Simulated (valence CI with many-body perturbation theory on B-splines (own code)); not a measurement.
**Ac74+: electric-dipole lines**

Calculated by relativistic CI+MBPT: five valence electrons over a frozen Dirac-Fock core [Ne], radial functions for each j: 9 s, 9 p, 8 d, 6 f, 3 g, 1 h, with the one-electron correlation potential Σ1, the two-electron term Σ2, the three-electron term Σ3, Breit, model QED; selected CI, second order for the rest (own B-spline code, finite nucleus).

No measured spectrum was set against this ion. As an estimate, large intervals hold to a few tenths of a per cent, small ones and those within an open d or f shell to about a per cent. Among the levels kept, up to 620 cm⁻¹ of a level comes from second order outside the variational space, and about a tenth of that is noise between levels of different J, which matters for small intervals.

Lines 1 to 50 of 246 in falling wavelength, among levels below 13976 × 10³ cm⁻¹, chosen from the strongest by gf and those to the six lowest levels. Wavelengths and rates use the calculated energies. Electric multipoles are in the length gauge, E1 and E2 with the static RPA response of the core. Weak lines are less certain than strong ones. Lines between different terms over intervals too small for the method are left out, as are lines whose strength nearly cancels. The highest levels of a list are the least certain.

Levels are named by their leading jj configuration (3d3/2^4 stands for four electrons in 3d with j = 3/2), which in mixed levels can hold well under half, so a name can repeat and another be missing. Letters in brackets count levels of one name in rising energy.

```tsv
λ vac (Å)	Upper	Lower	A (s⁻¹)	log gf	Branch %
75.93	(3s 3p1/2^2 3p3/2 3d3/2) J=5/2 [a]	(3s^2 3p1/2 3p3/2 3d3/2) J=3/2 [b]	2.97e+09	-1.81	3.1
74.74	(3s 3p1/2^2 3d3/2^2) J=3/2	(3s^2 3p1/2 3d3/2^2) J=3/2	2.67e+09	-2.05	2.1
69.25	(3s 3p1/2^2 3d3/2^2) J=5/2	(3s^2 3p1/2 3d3/2^2) J=3/2	1.10e+10	-1.32	8.0
62.84	(3s 3p1/2^2 3p3/2 3d3/2) J=7/2	(3s^2 3p1/2 3p3/2 3d3/2) J=5/2 [b]	1.45e+10	-1.16	13.7
62.39	(3s 3p1/2^2 3p3/2 3d3/2) J=3/2 [b]	(3s^2 3p1/2 3p3/2 3d3/2) J=3/2 [b]	7.30e+09	-1.77	0.3
61.29	(3s 3p1/2^2 3p3/2 3d3/2) J=3/2 [b]	(3s^2 3p1/2 3p3/2 3d3/2) J=1/2 [b]	4.41e+09	-2.00	0.2
58.44	(3s 3p1/2^2 3d3/2^2) J=1/2	(3s^2 3p1/2 3d3/2^2) J=1/2	3.92e+10	-1.40	26.7
56.34	(3s 3p1/2^2 3p3/2 3d3/2) J=1/2 [b]	(3s^2 3p1/2 3p3/2 3d3/2) J=1/2 [b]	1.71e+10	-1.79	0.3
56.21	(3s 3p1/2^2 3p3/2 3d5/2) J=7/2 [a]	(3s^2 3p1/2 3p3/2 3d5/2) J=7/2 [b]	1.29e+10	-1.31	1.3
56.08	(3s 3p1/2^2 3p3/2 3d5/2) J=9/2	(3s^2 3p1/2 3p3/2 3d5/2) J=9/2	1.98e+10	-1.03	29.9
55.70	(3s 3p1/2^2 3p3/2 3d3/2) J=5/2 [a]	(3s^2 3p1/2 3p3/2 3d3/2) J=7/2	4.20e+09	-1.93	4.4
55.48	(3s 3p1/2^2 3p3/2^2) J=5/2	(3s^2 3p1/2 3p3/2^2) J=5/2	1.76e+10	-1.31	1.1
55.21	(3s 3p1/2^2 3d3/2^2) J=3/2	(3s^2 3p1/2 3d3/2^2) J=5/2	1.50e+10	-1.56	11.7
55.20	(3s 3p1/2^2 3p3/2 3d5/2) J=7/2 [a]	(3s^2 3p1/2 3p3/2 3d5/2) J=5/2 [b]	1.95e+10	-1.15	1.9
54.55	(3s 3p1/2^2 3p3/2 3d3/2) J=5/2 [b]	(3s^2 3p1/2 3p3/2 3d3/2) J=5/2 [b]	5.70e+09	-1.82	0.2
53.66	(3s 3p1/2^2 3p3/2 3d3/2) J=5/2 [a]	(3s^2 3p1/2 3p3/2 3d3/2) J=3/2 [a]	2.27e+09	-2.23	2.4
53.12	(3s 3p1/2^2 3p3/2 3d3/2) J=3/2 [a]	(3s^2 3p1/2 3p3/2 3d3/2) J=3/2 [a]	1.28e+10	-1.66	3.6
52.77	(3s 3p1/2^2 3p3/2 3d3/2) J=3/2 [a]	(3s^2 3p1/2 3p3/2 3d3/2) J=1/2 [a]	6.11e+09	-1.99	1.7
52.51	(3s 3p1/2^2 3p3/2^2) J=3/2	(3s^2 3p1/2 3p3/2^2) J=1/2	3.45e+07	-4.24	0.0
52.37	(3s 3p1/2^2 3p3/2 3d5/2) J=9/2	(3s^2 3p1/2 3p3/2 3d5/2) J=7/2 [a]	4.49e+10	-0.73	67.8
52.33	(3s 3p1/2^2 3p3/2 3d3/2) J=7/2	(3s^2 3p1/2 3p3/2 3d3/2) J=7/2	2.79e+10	-1.04	26.2
52.31	(3s 3p1/2^2 3p3/2 3d3/2) J=1/2 [a]	(3s^2 3p1/2 3p3/2 3d3/2) J=3/2 [a]	2.14e+10	-1.75	21.6
52.21	(3s 3p1/2^2 3p3/2 3d5/2) J=5/2 [a]	(3s^2 3p1/2 3p3/2 3d5/2) J=5/2 [a]	2.87e+10	-1.15	1.8
52.19	(3s 3p1/2^2 3p3/2^2) J=5/2	(3s^2 3p1/2 3p3/2^2) J=3/2	2.91e+10	-1.15	1.8
52.18	(3s 3p1/2^2 3p3/2 3d3/2) J=5/2 [a]	(3s^2 3p1/2 3p3/2 3d3/2) J=5/2 [a]	2.72e+10	-1.18	28.4
52.15	(3s 3p1/2^2 3d3/2^2) J=5/2	(3s^2 3p1/2 3d3/2^2) J=5/2	2.94e+10	-1.14	21.5
51.97	(3s 3p1/2^2 3p3/2 3d3/2) J=1/2 [a]	(3s^2 3p1/2 3p3/2 3d3/2) J=1/2 [a]	2.70e+10	-1.66	27.1
51.70	(3s 3p1/2^2 3p3/2 3d5/2) J=7/2 [b]	(3s^2 3p1/2 3p3/2 3d5/2) J=7/2 [b]	7.30e+09	-1.63	0.1
51.67	(3s 3p1/2^2 3p3/2 3d3/2) J=3/2 [a]	(3s^2 3p1/2 3p3/2 3d3/2) J=5/2 [a]	2.35e+10	-1.42	6.5
51.54	(3s^2 3p1/2 3d3/2^2) J=5/2	(3s^2 3p1/2 3p3/2 3d3/2) J=3/2 [b]	5.93e+09	-1.85	0.0
51.28	(3s 3p1/2^2 3p3/2 3d5/2) J=5/2 [a]	(3s^2 3p1/2 3p3/2 3d5/2) J=3/2 [a]	4.09e+10	-1.01	2.6
51.10	(3s 3p1/2^2 3p3/2^2) J=1/2	(3s^2 3p1/2 3p3/2^2) J=1/2	5.65e+10	-1.35	2.0
50.98	(3s 3p1/2^2 3p3/2 3d5/2) J=1/2	(3s^2 3p1/2 3p3/2 3d5/2) J=3/2 [b]	5.35e+10	-1.38	5.8
50.85	(3s 3p1/2^2 3p3/2 3d5/2) J=7/2 [b]	(3s^2 3p1/2 3p3/2 3d5/2) J=5/2 [b]	1.69e+10	-1.28	0.3
50.56	(3s 3p1/2^2 3p3/2 3d5/2) J=3/2 [b]	(3s^2 3p1/2 3p3/2 3d5/2) J=1/2	3.62e+10	-1.26	0.9
49.86	(3s 3p1/2^2 3d3/2^2) J=3/2	(3s 3p1/2^2 3p3/2 3d3/2) J=1/2 [b]	5.69e+09	-2.07	4.4
49.75	(3s 3p1/2^2 3p3/2 3d5/2) J=3/2 [b]	(3s^2 3p1/2 3p3/2 3d5/2) J=3/2 [b]	4.70e+10	-1.16	1.2
49.45	(3s 3p1/2^2 3p3/2 3d3/2) J=3/2 [a]	(3s 3p1/2^2 3p3/2^2) J=1/2	4.93e+09	-2.14	1.4
49.37	(3s 3p1/2^2 3p3/2 3d5/2) J=3/2 [a]	(3s^2 3p1/2 3p3/2 3d5/2) J=5/2 [a]	5.08e+10	-1.13	3.3
49.21	(3s 3p1/2^2 3p3/2 3d3/2) J=7/2	(3s^2 3p1/2 3p3/2 3d3/2) J=5/2 [a]	7.45e+09	-1.66	7.0
49.20	(3s 3p1/2^2 3p3/2 3d5/2) J=7/2 [a]	(3s^2 3p1/2 3p3/2 3d5/2) J=9/2	1.56e+10	-1.34	1.6
48.75	(3s 3p1/2^2 3p3/2 3d3/2) J=1/2 [a]	(3s 3p1/2^2 3p3/2^2) J=1/2	1.57e+10	-1.95	15.8
48.64	(3s 3p1/2^2 3p3/2 3d3/2) J=5/2 [a]	(3s 3p1/2^2 3p3/2^2) J=3/2	2.15e+10	-1.34	22.5
48.54	(3s 3p1/2^2 3p3/2 3d5/2) J=3/2 [a]	(3s^2 3p1/2 3p3/2 3d5/2) J=3/2 [a]	1.46e+10	-1.69	0.9
48.45	(3s 3p1/2^2 3p3/2^2) J=3/2	(3s^2 3p1/2 3p3/2^2) J=5/2	4.45e+10	-1.20	1.5
48.36	(3s 3p1/2^2 3p3/2 3d5/2) J=5/2 [b]	(3s^2 3p1/2 3p3/2 3d5/2) J=7/2 [b]	5.02e+10	-0.98	1.9
48.20	(3s 3p1/2^2 3p3/2 3d3/2) J=3/2 [a]	(3s 3p1/2^2 3p3/2^2) J=3/2	1.38e+10	-1.72	3.8
48.15	(3s 3p1/2^2 3d3/2^2) J=3/2	(3s 3p1/2^2 3p3/2 3d3/2) J=5/2 [b]	6.65e+10	-1.03	51.7
47.98	(3s^2 3p1/2 3p3/2 3d3/2) J=1/2 [a]	(3s^2 3p1/2 3p3/2^2) J=1/2	1.13e+10	-2.11	41.2
47.75	(3s^2 3p1/2 3d3/2 3d5/2) J=5/2 [a]	(3s^2 3p1/2 3p3/2 3d5/2) J=3/2 [b]	4.58e+09	-2.03	0.3
```

Run time: the calculation behind this took 2.8 min on one thread of Intel Xeon Platinum 8488C (Sapphire Rapids). The host was shared with other jobs, which can slow a run.
